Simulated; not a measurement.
Spin states of [HTe]+, started from a rough xTB geometry. Each multiplicity (1, 3) was relaxed separately, from its own r2SCANh/def2-TZVP with def2 ECPs geometry; that of the singlet:

```xyz
2

Te     0.0579    -0.0500    -0.8300
H     -0.0579     0.0500     0.8300
```

Charge 1. Energies are electronic, without zero-point terms. Only these multiplicities were tried. The multiplicity alone is fixed; the spatial state is the one that the search reached.

Results with frozen-core CCSD(T)/def2-TZVP with def2 ECPs (restricted for the singlet, unrestricted otherwise):

```
state    ΔE (kcal/mol)  <S²> of the reference  point group     bonding  Hessian
-------  -------------  ---------------------  -----------  ----------  -------
singlet           30.2                   0.00          C∞v  same bonds  minimum
triplet            0.0                   2.02          C∞v  same bonds  minimum
```

- singlet: Bond lengths (Å): Te1–H2 1.664.
- triplet: Bonds (Å): Te1–H2 1.668.

Frozen orbitals beyond the core potentials: 4. Spin–orbit coupling is left out, which matters for heavy atoms.
singlet: The log notes that the restricted HF determinant, a minimum among restricted ones, is lowered by spin polarisation, as is common in HF with low-lying triplets, stretched bonds or diradicals.
singlet: A triplet lies lower and the symmetry allows degenerate orbitals, so this restricted singlet may rest on one determinant of a state that needs two.
